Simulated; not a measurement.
All-electron atom: Ac2+ in [Rn] 7s1 (the NIST ground configuration).

All-electron calculation, Dirac Kohn-Sham, RPBE, spin-unpolarised, spherical densities, finite nucleus; Fermi nuclear charge, rms radius 5.6697 fm. Program: a radial shooting solver on a logarithmic mesh with Libxc functionals.

Energy parts (eV):
| part | energy |
|---|---|
| total | -701332.84 |
| kinetic | 843631.26 |
| electron-nucleus | -1795053.25 |
| Hartree | 262351.59 |
| exchange-correlation | -12262.44 |

Orbitals (lengths in bohr, moments of r in powers of bohr; r(max) is where P^2 peaks):
orbital  occ.  eigenvalue (eV)      <r^2>    r(max)      <r>
1s1/2       2        -106774.3  0.0002874  0.008616  0.01433
2s1/2       2        -19703.86   0.004257   0.05105  0.05946
2p1/2       2        -18993.68   0.002951   0.03672  0.04833
2p3/2       4        -15744.43   0.004120   0.04527  0.05815
3s1/2       2        -4923.222    0.02752    0.1438   0.1546
3p1/2       2        -4597.495    0.02479    0.1334   0.1455
3p3/2       4        -3855.575    0.03097    0.1504   0.1632
3d3/2       4        -3328.257    0.02335    0.1160   0.1410
3d5/2       6        -3175.164    0.02500    0.1206   0.1463
4s1/2       2        -1233.604     0.1288    0.3210   0.3376
4p1/2       2        -1087.762     0.1290    0.3172   0.3365
4p3/2       4        -897.7404     0.1575    0.3507   0.3723
4d3/2       4        -662.2389     0.1587    0.3393   0.3709
4d5/2       6        -627.0003     0.1679    0.3491   0.3819
4f5/2       6        -318.4403     0.1665    0.3000   0.3761
4f7/2       8        -309.5648     0.1714    0.3043   0.3816
5s1/2       2        -275.3280     0.5719    0.6755   0.7152
5p1/2       2        -220.3798     0.6286    0.6980   0.7481
5p3/2       4        -177.8042     0.7695    0.7700   0.8279
5d3/2       4         -97.4581      1.015    0.8438   0.9446
5d5/2       6         -91.2870      1.079    0.8682   0.9740
6s1/2       2         -54.1978      2.846     1.466    1.597
6p1/2       2         -38.8467      3.587     1.610    1.789
6p3/2       4         -31.9463      4.503     1.798    2.005
6d3/2       0         -14.5167      9.238     2.397    2.846
6d5/2       0         -13.9337      9.891     2.481    2.946
7s1/2       1         -14.4792      15.52     3.414    3.734
7p1/2       0         -10.9832      21.52     4.005    4.399
7p3/2       0          -9.8940      25.78     4.449    4.822

The highest occupied level is 7s1/2 at -14.479 eV. The configuration is held as typed, so some empty levels lie below it. For comparison, the ionisation energy in NIST's Atomic Spectra Database is 17.44 eV (semi-empirical). In exact Kohn-Sham theory the highest level is minus the ionisation energy, but local and semilocal functionals leave it too shallow, through self-interaction and a potential that decays too fast; potentials with the right tail come closer.

Beside tabulated values, note that spin-unpolarised runs miss the spin-polarisation part of the exchange energy of open shells.

The calculation behind this needed 0.26 s of wall time on one thread (processor not recorded).
